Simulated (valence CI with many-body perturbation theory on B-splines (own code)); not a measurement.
Results of a calculation; reference values are marked as such.
**From CI to CI+MBPT in Bh⁴¹⁺**

Method: valence CI with perturbative core correlation (CI+MBPT): six valence electrons over a frozen Dirac-Fock core [Kr] 4d10 4f14, radial functions for each j: 9 s, 9 p, 8 d, 6 f, 3 g, 1 h, with the one-electron correlation potential Σ1 (screened to all orders), the two-electron term Σ2, the three-electron term Σ3, Breit, model QED; selected single and double excitations, second order for the rest, scaled by the run's own slope (own B-spline code, finite nucleus).

The last digits are not significant, and no measured levels were compared; by estimate large intervals hold to a few tenths of a per cent, small ones and those within an open d or f shell to about a per cent. The list stops below the first excitations out of the core. The start configuration was taken from a lighter ion of the sequence.

Each rung adds one term. CI alone is the Dirac-Coulomb CI over the frozen core; QED comes last and gives the full result, which names the levels. Energies are above (5s^2 5p1/2^2 5p3/2^2) J=2 on the same rung, in cm⁻¹.

Levels are named by their leading jj configuration (3d3/2^4 stands for four electrons in 3d with j = 3/2), which in mixed levels can hold well under half, so a name can repeat and another be missing.

```tsv
Level	CI alone
(5s^2 5p1/2^2 5p3/2^2) J=0	60028
(5s^2 5p1/2^2 5p3/2 5d3/2) J=2	1222850
(5s^2 5p1/2^2 5p3/2 5d3/2) J=0	1240500
(5s^2 5p1/2^2 5p3/2 5d3/2) J=1	1248430
(5s^2 5p1/2^2 5p3/2 5d3/2) J=3	1249840
(5s^2 5p1/2^2 5p3/2 5d5/2) J=4	1499640
(5s^2 5p1/2^2 5p3/2 5d5/2) J=2	1531360
(5s^2 5p1/2 5p3/2^3) J=1	1544700
(5s^2 5p1/2 5p3/2^3) J=2	1572670
(5s^2 5p1/2^2 5p3/2 5d5/2) J=3	1603470
(5s^2 5p1/2^2 5p3/2 5d5/2) J=1	1625420
(5s 5p1/2^2 5p3/2^3) J=2	2383840
(5s 5p1/2^2 5p3/2^3) J=1	2470260
(5s^2 5p1/2^2 5d3/2^2) J=2	2466850
(5s^2 5p1/2^2 5d3/2^2) J=0	2525720
```

Problem. What do these energies become with core correlation, Breit and QED?

Solution. (5s^2 5p1/2^2 5p3/2^2) J=0 58246 (-1782); (5s^2 5p1/2^2 5p3/2 5d3/2) J=2 1220410 (-2438); (5s^2 5p1/2^2 5p3/2 5d3/2) J=0 1237680 (-2818); (5s^2 5p1/2^2 5p3/2 5d3/2) J=1 1244510 (-3912); (5s^2 5p1/2^2 5p3/2 5d3/2) J=3 1246760 (-3078); (5s^2 5p1/2^2 5p3/2 5d5/2) J=4 1496060 (-3576); (5s^2 5p1/2^2 5p3/2 5d5/2) J=2 1524660 (-6693); (5s^2 5p1/2 5p3/2^3) J=1 1544360 (-336); (5s^2 5p1/2 5p3/2^3) J=2 1571240 (-1431); (5s^2 5p1/2^2 5p3/2 5d5/2) J=3 1590160 (-13311); (5s^2 5p1/2^2 5p3/2 5d5/2) J=1 1614170 (-11254); (5s 5p1/2^2 5p3/2^3) J=2 2378790 (-5052); (5s 5p1/2^2 5p3/2^3) J=1 2459020 (-11242); (5s^2 5p1/2^2 5d3/2^2) J=2 2461090 (-5757); (5s^2 5p1/2^2 5d3/2^2) J=0 2518040 (-7680).

Problem. How does the ionisation energy move along the ladder, and which term matters most?

Solution. CI alone 1601.4, + Σ1 1603.7, + Σ2 1605.1, + Σ3 1604.7, + Breit 1603.3, + QED 1603.0 eV. The largest step is Σ1, 2.3 eV.

The run behind this needed 7.9 min (wall time) on one thread of Intel Xeon at 2.3 GHz. The host was shared with other jobs.
